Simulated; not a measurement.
Species: Hf3+. Configuration: [Xe] 4f14 6p1 (not the ground configuration). All-electron calculation, scalar-relativistic Kohn-Sham, LDA (Slater exchange, Perdew-Wang correlation), spin-polarised, spherical densities, finite nucleus; open shells are filled with parallel spins first (spin-orbit coupling, left out, can overturn this in heavy ions); Fermi nuclear charge, rms radius 5.347 fm. Program: a radial shooting solver on a logarithmic mesh with Libxc functionals.

Unscreened Slater integrals over Kohn-Sham orbitals (hartree). They are taken over the spin-up orbitals. Empty in this configuration: 5d.

integral,value
"F0(6p,6p)",0.27812
"F2(6p,6p)",0.15337
"F0(6p,4f)",0.36764
"F2(6p,4f)",0.050295
"G2(6p,4f)",0.013799
"G4(6p,4f)",0.012548
"F0(6p,5p)",0.34704
"F2(6p,5p)",0.093547
"G0(6p,5p)",0.019087
"G2(6p,5p)",0.026152
"F0(6p,5s)",0.35316
"G1(6p,5s)",0.031722
"F0(6p,5d)",0.32874
"F2(6p,5d)",0.12676
"G1(6p,5d)",0.066120
"G3(6p,5d)",0.054145
"F0(4f,4f)",1.3850
"F2(4f,4f)",0.65694
"F4(4f,4f)",0.41186
"F6(4f,4f)",0.29621
"F0(4f,5p)",0.83241
"F2(4f,5p)",0.27367
"G2(4f,5p)",0.13245
"G4(4f,5p)",0.10405
"F0(4f,5s)",0.93956
"G3(4f,5s)",0.16133
"F0(4f,5d)",0.61530
"F2(4f,5d)",0.14716
"F4(4f,5d)",0.070587
"G1(4f,5d)",0.064493
"G3(4f,5d)",0.053428
"G5(4f,5d)",0.040944
"F0(5p,5p)",0.68633
"F2(5p,5p)",0.37038
"F0(5p,5s)",0.73490
"G1(5p,5s)",0.48998
"F0(5p,5d)",0.55385
"F2(5p,5d)",0.26878
"G1(5p,5d)",0.31631
"G3(5p,5d)",0.19518
"F0(5s,5s)",0.79889
"F0(5s,5d)",0.57573
"G2(5s,5d)",0.19861
"F0(5d,5d)",0.48051
"F2(5d,5d)",0.25173
"F4(5d,5d)",0.16644

Derived for the open shells (J is the average intra-shell exchange parameter used in DFT+U). 6p: J = F2/5 = 0.03067 hartree.

Timing: the calculation behind this took 0.32 s of wall time on one thread (processor not recorded).
